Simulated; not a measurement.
Species: Rg I. Configuration: [Rn] 5f14 6d10 7s1 (a chosen configuration; the ground configuration is not known).

Calculated with a radial shooting solver on a logarithmic mesh with Libxc functionals: scalar-relativistic Kohn-Sham, BLYP, spin-polarised, spherical densities, finite nucleus; open shells are filled with parallel spins first (spin-orbit coupling, left out, can overturn this in heavy ions); Fermi nuclear charge, rms radius 6.05 fm (estimated from 0.836 A^(1/3) + 0.57 fm).

Energy parts (hartree):
| part | energy |
|---|---|
| total | -45782.7823 |
| kinetic | 60108.9029 |
| electron-nucleus | -121590.9090 |
| Hartree | 16371.7130 |
| exchange-correlation | -672.4892 |

Orbitals (lengths in bohr, moments of r in powers of bohr):
| orbital | occ. | eigenvalue (hartree) | <r^2> |
|---|---|---|---|
| 1s up | 1 | -6890.252 | 0.0001453 |
| 1s down | 1 | -6890.251 | 0.0001453 |
| 2s up | 1 | -1396.111 | 0.002114 |
| 2s down | 1 | -1396.111 | 0.002114 |
| 2p up | 3 | -1056.001 | 0.002181 |
| 2p down | 3 | -1056.001 | 0.002181 |
| 3s up | 1 | -372.9447 | 0.01374 |
| 3s down | 1 | -372.9444 | 0.01374 |
| 3p up | 3 | -282.0847 | 0.01639 |
| 3p down | 3 | -282.0844 | 0.01639 |
| 3d up | 5 | -225.7739 | 0.01399 |
| 3d down | 5 | -225.7736 | 0.01399 |
| 4s up | 1 | -105.6870 | 0.06144 |
| 4s down | 1 | -105.6866 | 0.06144 |
| 4p up | 3 | -76.27799 | 0.07745 |
| 4p down | 3 | -76.27755 | 0.07745 |
| 4d up | 5 | -54.85002 | 0.08356 |
| 4d down | 5 | -54.84956 | 0.08356 |
| 4f up | 7 | -34.79922 | 0.07577 |
| 4f down | 7 | -34.79877 | 0.07577 |
| 5s up | 1 | -26.92773 | 0.2379 |
| 5s down | 1 | -26.92719 | 0.2379 |
| 5p up | 3 | -17.17031 | 0.3188 |
| 5p down | 3 | -17.16967 | 0.3188 |
| 5d up | 5 | -9.41224 | 0.4113 |
| 5d down | 5 | -9.41131 | 0.4113 |
| 6s up | 1 | -4.62213 | 1.007 |
| 6s down | 1 | -4.62090 | 1.007 |
| 5f up | 7 | -2.31280 | 0.6216 |
| 5f down | 7 | -2.31162 | 0.6213 |
| 6p up | 3 | -2.05920 | 1.613 |
| 6p down | 3 | -2.05635 | 1.608 |
| 7s up | 1 | -0.31200 | 7.587 |
| 7s down | 0 | -0.29351 | 7.715 |
| 6d up | 5 | -0.23492 | 4.162 |
| 6d down | 5 | -0.22274 | 4.133 |

The highest occupied level is 6d down at -6.061 eV. The configuration is held as typed, so some empty levels lie below it. The spin density at the nucleus is 1417 e/bohr^3 (1s 4, 2s 1, 3s 0, 4s -0, 5s 1, 6s 1, 7s 1410).

Time and hardware: the calculation behind this took 0.32 s of wall time on one thread (processor not recorded).
